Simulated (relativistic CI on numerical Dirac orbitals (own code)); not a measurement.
**What each ingredient does to the levels of Ts⁴⁴⁺**

Base calculation: Dirac-Coulomb-Breit CI, KLI orbitals optimised for each configuration, model QED, unscaled Slater integrals.

CI space (outside the closed core [Kr] 4d10 4f14): 5s2.5p6.5d5, 5s2.5p6.5d4.5f, 5s2.5p5.5d6, 5s2.5p6.5d3.5f.6s, 5s2.5p6.5d4.6p, 5s2.5p6.5d3.6s.6p, 5s2.5p6.5d3.6s2, 5s2.5p6.5d2.5f.6s2, 5s2.5p6.5d2.6s2.6p, 5p6.5d7, 5p5.5d8. Double excitations out of closed p, d and f shells are left out; levels of such configurations are missing from the list, as are those of other unlisted configurations, and high levels can miss mixing partners.

Variants: (1) valence Slater integrals scaled by 0.9; (2) one mean potential for all configurations. Shifts of the energy above 5s2.5p6.5d5 2D_5/2, in cm⁻¹, for the lowest level and the first level of each name with at least 55 % of one term (blank where a level changes its place among those of its configuration and J or its character, or is not in the variant):

| Level | Base | Δ(1) | Δ(2) |
| --- | --- | --- | --- |
| 5s2.5p6.5d5 2D_5/2 | 0 | 0 | 0 |
| 5s2.5p6.5d5 2D_3/2 | 511101 | -8932 | -40 |
| 5s2.5p6.5d5 4G_9/2 | 816265 | +1377 | -107 |
| 5s2.5p6.5d5 4D_1/2 | 827726 | +396 | -105 |
| 5s2.5p6.5d5 2I_13/2 | 830526 | -94 | -107 |
| 5s2.5p6.5d5 2G_7/2 | 862489 | -3196 | -103 |
| 5s2.5p6.5d5 4F_5/2 | 864943 | -3347 | -98 |
| 5s2.5p6.5d5 2P_3/2 | 955639 | -12450 | -88 |

At this charge energies of transitions that change n are usually good to better than 1 %, and those within a shell (Δn = 0) to a few per cent.

Ionisation energy from the two ground configurations alone: base 1712.22 eV.

LS names give the leading component of a level, which can be under half, so a name can repeat, a term be missing and a line seem to break the LS rules.

Cost: 3 timed runs behind this took 0.9 to 1.7 s of wall time each, on one thread of Intel Xeon Platinum 8375C (Ice Lake). The hosts were shared, so the times are rough.
